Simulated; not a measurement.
Reactions of FGaH₅NOSi, SMILES `[NH2][Ga]([F])[O][SiH3]`.

Program: an electronic-structure code. Geometries: PBE0-D4/def2-TZVP. ΔE: electronic, gas phase. CBS: MP2 limit from def2 TZ/QZ plus the TZ coupled-cluster correction, frozen cores. This one scheme is used for every species, atoms too. Functionals use def2-TZVPP. Open shells (•) are unrestricted, without spin–orbit coupling. Spin–orbit coupling would lower the free atoms: a little for F, O, Si; clearly for Ga. Bonds to Ga, Ge, Mg are less sure, by a few kJ/mol each and by 10 to 20 or more in all where they break to atoms, as the def2 sets lack core-valence functions. Scalar relativity is left out up to krypton. One conformer a species, not always the lowest.

| reaction | CCSD(T)/CBS(def2) (kJ/mol) |
| --- | --- |
| `[NH2][Ga]([F])[O][SiH3]` + HCl → `[NH2][Ga]([Cl])[O][SiH3]` + H–F | -39 |
| `[NH2][Ga]([F])[O][SiH3]` + NH₃ → `[NH2][Ga]([NH2])[F]` + `O[SiH3]` | 34 |
| `[NH2][Ga]([F])[O][SiH3]` → F• + Ga• + 5 H• + N• + O• + Si• | 3403 |
| `[NH2][Ga]([F])[O][SiH3]` + H–F → `[F][Ga]([F])[O][SiH3]` + NH₃ | -21 |
| `[NH2][Ga]([F])[O][SiH3]` + `FC1BN1` → `[NH2][Ga]([F])[C]1(F)BN1` + `O[SiH3]` | 78 |
| `[NH2][Ga]([F])[O][SiH3]` → F• + `[NH2][Ga][O][SiH3]`• | ? |
| `[NH2][Ga]([F])[O][SiH3]` + HCl → `[NH2][Ga]([F])[Cl]` + `O[SiH3]` | ? |
| `[NH2][Ga]([F])[O][SiH3]` + `[NH2][Mg][N]([SiH3])[SiH3]` → `[NH2][Ga]([NH2])[F]` + `[SiH3][O][Mg][N]([SiH3])[SiH3]` | -69 |
| `[NH2][Ga]([F])[O][SiH3]` + CH₃OH → `C[O][Ga]([NH2])[F]` + `O[SiH3]` | ? |
| `[NH2][Ga]([F])[O][SiH3]` + `[GeH3][C]1=CC1` → `[NH2][Ga]([F])[GeH3]` + `[SiH3]OC1=CC1` | 100 |

Task: Fill in the missing values. (Best estimate.)

Result: Computed: `[NH2][Ga]([F])[O][SiH3]` → F• + `[NH2][Ga][O][SiH3]`•: +562.2 kJ/mol; `[NH2][Ga]([F])[O][SiH3]` + HCl → `[NH2][Ga]([F])[Cl]` + `O[SiH3]`: -41.4 kJ/mol; `[NH2][Ga]([F])[O][SiH3]` + CH₃OH → `C[O][Ga]([NH2])[F]` + `O[SiH3]`: +20.3 kJ/mol.

Largest T1 diagnostic: 0.016, for `[NH2][Ga][O][SiH3]`•.

Wall-clock times of runs on species here (2 to 15 atoms): PBE0-D4/def2-TZVPP single point (19 runs), 0.15 to 23 s each on 2 to 4 threads, plus one NVIDIA H100 GPU for 2 of the runs; PBE0-D4/def2-TZVP vibrational analysis (16 runs), 1.2 s to 4.4 min each on 2 to 4 threads, plus one NVIDIA H100 GPU for 4 of the runs. They ran on various AMD EPYC, Arm Neoverse and Intel Xeon processors (where recorded). Some hosts and some GPUs were shared with other jobs. The program was a development build.
